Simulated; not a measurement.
`NCC(=O)[SeH]` + silanol → `O=C([SeH])O[SiH3]` + CH₃NH₂  (substitution at a C–C bond)

Gas-phase electronic energies from the program, PBE0-D4/def2-TZVP geometries. CBS: MP2 limit from def2 TZ/QZ plus the TZ coupled-cluster correction, frozen cores. Functionals use def2-TZVPP. For Se outer-core shells are correlated without core-valence functions, which leaves a few kJ/mol of doubt a bond. Scalar relativity is left out up to krypton. Each species was taken in one conformer, which may not be the lowest.

(1) Is it downhill or uphill in electronic energy at CCSD(T)/CBS, and by how much? (An estimate is asked.)

(2) What do these levels give: r2SCAN-D4, B2PLYP, PBE, r2SCAN, PBE0, MP2/def2-TZVPP, CCSD(T)/def2-TZVPP, HF/def2-QZVPP, MP2/def2-QZVPP, HF/CBS(def2), MP2/CBS(def2), CCSD/CBS(def2)? (An estimate is asked.)

Largest T1 diagnostic among the species: 0.014.

Answers

(1) The program gave: Downhill: ΔE = -3.1 kJ/mol.

(2) The calculation gave: r2SCAN-D4 -7.3, B2PLYP -8.9, PBE -7.2, r2SCAN -7.3, PBE0 -8.0, MP2/def2-TZVPP -4.9, CCSD(T)/def2-TZVPP -6.7, HF/def2-QZVPP -15.6, MP2/def2-QZVPP -2.9, HF/CBS(def2) -15.6, MP2/CBS(def2) -1.3, CCSD/CBS(def2) -3.5 kJ/mol.

In def2-TZVPP, CCSD(T) changes the Hartree–Fock value by +8.8 kJ/mol (the triples alone add +0.4 kJ/mol) and MP2 changes it by +10.6 kJ/mol.

Wall-clock times of runs on species here (6 to 10 atoms): PBE0-D4/def2-TZVPP single point (4 runs), 1 to 5.5 s each; CCSD(T)/def2-TZVPP single point (4 runs), 5.5 s to 5.8 min each. They ran on 2 to 4 threads of Arm Neoverse N1 or Arm Neoverse V1 (where recorded). Some hosts were shared, and the program was a development build.
